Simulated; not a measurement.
The cluster B₂C₃. Charge 0, multiplicity 1. Geometry r2SCAN-D4/def2-SVP.

| atom | x (Å) | y (Å) | z (Å) |
| --- | --- | --- | --- |
| B1 | 0.3180 | 0.6914 | 0.8936 |
| B2 | 0.9003 | 0.3484 | -0.6676 |
| C3 | 0.0864 | -0.5994 | -1.3255 |
| C4 | -0.8476 | -0.0503 | 1.1843 |
| C5 | -0.4571 | -0.3902 | -0.0848 |

HSE06 is defined as in plane-wave codes, on full-range PBE exchange. The structure comes from a short search, and lower isomers may exist.

Question: Estimate the orbital energies around the gap (eV) with LDA (SPW92)/def2-TZVP, PBE-D4/def2-SVP, PBE0-D4/def2-SVP, HSE06-D4/def2-TZVP, ωB97M-V/def2-TZVP.

Answer: 
| orbital | LDA (SPW92)/def2-TZVP | PBE-D4/def2-SVP | PBE0-D4/def2-SVP | HSE06-D4/def2-TZVP | ωB97M-V/def2-TZVP |
| --- | --- | --- | --- | --- | --- |
| HOMO−5 | -11.16 | -10.93 | -12.57 | -12.28 | -15.05 |
| HOMO−4 | -10.76 | -10.55 | -11.97 | -11.52 | -14.35 |
| HOMO−3 | -9.99 | -9.79 | -11.26 | -10.88 | -13.56 |
| HOMO−2 | -8.98 | -8.78 | -10.07 | -9.68 | -12.37 |
| HOMO−1 | -7.17 | -6.94 | -7.94 | -7.65 | -9.98 |
| HOMO | -6.33 | -6.10 | -7.07 | -6.69 | -9.08 |
| LUMO | -4.90 | -4.66 | -3.98 | -4.42 | -2.07 |
| LUMO+1 | -4.06 | -3.83 | -3.00 | -3.44 | -1.04 |
| LUMO+2 | -3.83 | -3.56 | -2.65 | -3.05 | -0.56 |
| LUMO+3 | -0.42 | -0.02 | 1.10 | 0.53 | 2.54 |
| LUMO+4 | 0.41 | 0.75 | 1.86 | 1.11 | 2.70 |
| LUMO+5 | 0.63 | 1.38 | 2.38 | 1.23 | 3.04 |

Time and hardware: 5 timed runs behind this (inputs of 5 atoms) needed 0.65 to 6 s of wall time each (median 0.85 s), on 2 threads of Arm Neoverse V1. Among them: PBE-D4/def2-SVP single point, 0.65 s; PBE0-D4/def2-SVP single point, 0.75 s; wB97M-V/def2-TZVP single point, 6 s. The times give a sense of scale, and aren't a controlled comparison. The hosts were shared, and the program was a development build.
